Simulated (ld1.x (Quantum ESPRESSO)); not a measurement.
## Ru ultrasoft: all-electron and pseudo phase curves

ld1.x (Quantum ESPRESSO) 7.5 input, shortened:

```
&input
   title='Ru', zed=44., rel=1, dft='PBE', iswitch=3,
   config='[Kr] 4d7 5s0.5 5p0'
 /
 &inputp
   pseudotype=3, tm=.true., lloc=-1, rcloc=1.65,
   nlcc=.true., new_core_ps=.true., rcore=1.25
 /
6
5S  1  0   0.50   0.00  1.80  2.45  0.0
5S  1  0   0.00  -0.10  1.80  2.45  0.0
4P  2  1   6.00   0.00  1.95  2.15  0.0
5P  3  1   0.00   0.00  1.95  2.15  0.0
4D  3  2   7.00   0.00  1.85  2.10  0.0
4D  3  2   0.00   2.40  1.85  2.10  0.0
 &test
   configts(1)='4p6 4d7 5s0.5 5p0'
 /
```

The phase is arctan(r·u′/u) with u = r·R(r), unwrapped; energies in Ry, scanned from -6 to 5 Ry. A pole is an energy at which the radial function vanishes at the test radius. The pseudo phase is shifted by a multiple of π to meet the all-electron one at the reference energy, and phase errors are pseudo minus all-electron; the curves can meet again beyond the range given. Levels narrower than the energy grid can be missing from the lists of poles.

```csv
channel,radius (bohr),reference energy (Ry),"poles, all-electron","poles, pseudo",unbroken range about the reference energy with phases within 0.05 rad,phase error 1 Ry above the reference energy (rad)
s,2.64,-0.53,"-5.86, 1.93","-4.75, 1.87",-4.7 to 3.2,-0.001
p,2.64,-0.25,"-3.62, 3.16","-3.62, -2.96, 2.82",not even at the reference energy,+1.363
d,2.64,-0.64,-0.29,"-1.06, -0.26",-0.9 to 0.3,+0.057
```

Note: ghost state, extra bound levels that the all-electron valence spectrum of the same l lacks: s at -63.4 eV (p, d not tested). A true bound ghost makes a file unfit for plane-wave use. Its overlap operator is not positive definite in a basis up to 400 Ry (lowest eigenvalue p -0.89, d -4.73), so the file is unfit for use: the generalised eigenproblem breaks down once the basis is large enough, and its test numbers describe a broken file.

Phases in the s channel:

```tsv
E (Ry)	all-electron	pseudo
-6.00	1.353	1.397
-5.48	-1.739	1.385
-4.96	-1.758	1.361
-4.44	-1.774	-1.767
-3.92	-1.794	-1.792
-3.40	-1.819	-1.818
-2.88	-1.852	-1.851
-2.36	-1.901	-1.901
-1.84	-1.983	-1.983
-1.32	-2.145	-2.145
-0.80	-2.580	-2.580
-0.28	-3.667	-3.667
0.24	-4.309	-4.309
0.76	-4.528	-4.529
1.28	-4.633	-4.636
1.80	-4.699	-4.705
2.32	-4.748	-4.760
2.84	-4.790	-4.818
3.36	-4.834	-4.905
3.88	-4.885	-5.163
4.40	-4.956	-7.207
4.92	-5.074	-7.720
```

The run behind this took 1.1 s of wall time on one thread (processor not recorded).
